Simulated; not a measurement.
`[F][Ge]([F])([Cl])[SeH]` + `[CH3][Zn][F]` → `[F][Zn][CH2][SeH]` + `[F][GeH]([F])[Cl]` at 600 K and 1 bar (formal exchange of groups at the Se–Ge bond).

Isolated molecules relaxed with PBE0-D4/def2-TZVP; ΔE leaves out vibrations. CCSD(T)/CBS adds triple-zeta CCSD(T) − MP2 to the extrapolated MP2 energy (def2 sets, frozen cores). For Ge, Se outer-core shells are correlated without core-valence functions, which leaves a few kJ/mol of doubt a bond. Scalar relativity is left out up to krypton. Each species was taken in one conformer, which may not be the lowest.

| species | CCSD(T)/CBS energy (Eh) | H − E (kJ/mol) | S (J/(mol·K)) |
| --- | --- | --- | --- |
| `[F][Ge]([F])([Cl])[SeH]` | -5136.92697 | 94.2 | 456.2 |
| `[CH3][Zn][F]` | -1918.06698 | 136.7 | 332.6 |
| `[F][Zn][CH2][SeH]` | -4318.76177 | 146.0 | 417.8 |
| `[F][GeH]([F])[Cl]` | -2736.19042 | 79.1 | 374.4 |

H − E and S are ideal-gas, rigid-rotor, harmonic terms from PBE0-D4/def2-TZVP, for one conformer and one mirror image of each species. 1 Eh = 2625.50 kJ/mol, R = 8.31446 J/(mol·K).

Question: By hand: ΔE, ΔH, ΔS and ΔG.

Answer: ΔE = (-4318.76177) + (-2736.19042) − (-5136.92697) − (-1918.06698) = 0.04176 Eh = 109.6 kJ/mol. Δ(H − E) = 146.0 + 79.1 − 94.2 − 136.7 = -5.8, so ΔH = 103.8 kJ/mol. ΔS = 417.8 + 374.4 − 456.2 − 332.6 = 3.4 J/(mol·K). ΔG = 103.8 − 600 × (3.4)/1000 = 101.8 kJ/mol.

Question: By hand: the equilibrium constant, and the temperature at which ΔG would vanish if ΔH and ΔS stayed fixed.

Answer: log₁₀ K = −ΔG/(RT ln 10) = -8.9. ΔG = 0 at ΔH/ΔS = 30529 K, far beyond where these terms or the molecules hold.

The number of gas molecules stays the same, so ΔS is small and ΔH decides. A doubt of 5 kJ/mol in ΔE shifts log₁₀ K by 0.4 here. Other conformers and mirror images would add mixing entropy, several J/(mol·K) or more a flexible species. These are equilibria of isolated gas molecules and say nothing of rates. Largest T1 diagnostic: 0.016 (customary marks: 0.02 for closed shells, 0.045 for open ones).

Wall times of runs on species here (5 to 7 atoms): PBE0-D4/def2-TZVP relaxation (4 runs), 5.5 to 39 s each; PBE0-D4/def2-TZVP vibrational analysis (4 runs), 15 s to 2.5 min each. They ran on 2 to 4 threads of Intel Xeon 6975P-C (where recorded). Some hosts were shared, so the times are rough. The program was a development build.
